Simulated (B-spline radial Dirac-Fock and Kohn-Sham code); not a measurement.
Kohn-Sham estimates against Dirac-Fock for the levels of Db⁸¹⁺

System: Db⁸¹⁺ in the configuration [Ar] 3d6 (predicted ground configuration).

The density-functional columns are spherical, spin-unpolarised Dirac-Kohn-Sham results without Breit or QED terms: −ε is minus the orbital energy of the initial state and ΔSCF the difference of two total energies. The reference in the last column comes from Dirac-Fock (average of configuration) total-energy differences with a finite nucleus, the Breit interaction including its frequency dependence, and self-energy and vacuum-polarisation corrections. All numbers are from an atomic code on a B-spline grid, in eV; a selection of levels is shown. For the 1s level of heavy atoms much of the gap between ΔSCF and the reference is the Breit and QED part, -1182.9 eV here; for other levels the error of the functional can be larger.

```tsv
level	LDA −ε	LDA ΔSCF	Dirac-Fock
K (1s)	167746.1	168783.1	167576.9
L1 (2s)	38321.5	38569.1	38531.6
L2 (2p1/2)	37464.2	37781.0	37566.7
L3 (2p3/2)	29829.9	30064.7	30015.0
M1 (3s)	14385.3	14485.7	14512.0
M2 (3p1/2)	14017.5	14126.0	14098.7
M3 (3p3/2)	12048.7	12140.8	12143.8
M4,5 (3d)	11299.5	11404.8	11391.8
```

Values without a named source are computed, but for edge energies of neutral atoms, which are taken from tables.
